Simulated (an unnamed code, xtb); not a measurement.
Relative energy of two structures of C3H3F2Li

Structure I: a singlet given by its coordinates. Structure II: a singlet given by its coordinates. Both are isolated molecules in the gas phase, relaxed with BLYP-D3(BJ)/def2-SVP.

I (Å):

```yaml
atoms:
  - { symbol: C, position_ang: [-0.1690, 0.6876, -1.2928] }
  - { symbol: C, position_ang: [-0.6701, 0.8057, -0.1848] }
  - { symbol: C, position_ang: [-1.2462, 0.9832, 1.1315] }
  - { symbol: F, position_ang: [-2.6033, 3.3099, 1.9242] }
  - { symbol: F, position_ang: [-2.6705, 0.5807, 1.1022] }
  - { symbol: Li, position_ang: [-3.6067, 2.1381, 1.5299] }
  - { symbol: H, position_ang: [0.2770, 0.5852, -2.2709] }
  - { symbol: H, position_ang: [-1.3012, 2.0515, 1.4705] }
  - { symbol: H, position_ang: [-0.7798, 0.3272, 1.8923] }
```

Close contacts (Å): C1–C2 1.22, C2–C3 1.45, C3–F5 1.48, F4–Li6 1.59, F5–Li6 1.87, C1–H7 1.08, C3–H8 1.12, C3–H9 1.11.

II (Å):

```xyz
9

C     1.1022   -2.9116   -0.3110
C     0.5921   -2.3403    0.7491
C    -0.1331   -1.5180    1.4980
F     0.6768   -2.4052   -1.6046
F    -1.3479   -0.0998   -0.2049
Li   -0.5666   -0.9821   -1.2790
H     1.8153   -3.7289   -0.4618
H     0.2703   -0.5600    1.8614
H    -1.1425   -1.7902    1.8437
```

Close contacts (Å): C1–C2 1.31, C1–F4 1.45, C2–C3 1.33, F4–Li6 1.92, F5–Li6 1.59, C1–H7 1.10, C3–H8 1.10, C3–H9 1.10.

Task: Estimate E(II) − E(I) at the level CCSD(T)/def2-SVP + ΔMP2/def2-TZVPP.

Result: Calculated at CCSD(T)/def2-SVP + ΔMP2/def2-TZVPP: E(II) − E(I) = +17.1 kJ/mol, so structure I lies lower.

The same difference at several levels:

```
                             level              geometry  E(II) − E(I) (kJ/mol)  departure from the last row (kJ/mol)  job, with rough time for the two
              BLYP-D3(BJ)/def2-SVP  BLYP-D3(BJ)/def2-SVP                    −8.2                                 −25.4                optimisation, 39 s
                       HF/def2-SVP  BLYP-D3(BJ)/def2-SVP                   +31.0                                 +13.9           part of the CCSD(T) run
                      MP2/def2-SVP  BLYP-D3(BJ)/def2-SVP                   +37.6                                 +20.4           part of the CCSD(T) run
                  CCSD(T)/def2-SVP  BLYP-D3(BJ)/def2-SVP                   +18.0                                  +0.8                      single point
CCSD(T)/def2-SVP + ΔMP2/def2-TZVPP  BLYP-D3(BJ)/def2-SVP                   +17.1                                                      single point, 27 s
```

BLYP-D3(BJ)/def2-SVP puts the two in the other order. The largest departure from CCSD(T)/def2-SVP + ΔMP2/def2-TZVPP is that of BLYP-D3(BJ)/def2-SVP, 25.4 kJ/mol. Levels run at GFN2-xTB geometries aren't shown. The last row adds to CCSD(T) the change of the MP2 difference between the two basis sets, here −0.8 kJ/mol.

With harmonic frequencies from BLYP-D3(BJ)/def2-SVP (ideal gas, rigid rotor, one conformer each, 298.15 K, 1 atm): on the last row, ΔE + ΔZPE = +13.9, ΔH = +14.7, ΔG = +13.6 kJ/mol.

The correlated steps freeze 5 core orbitals; the last core shell of Li is correlated, in a basis made for valence electrons. Mirror images aren't counted in ΔG. Run with the unnamed code; the last row on 2 threads of Arm Neoverse V1 on a shared host.
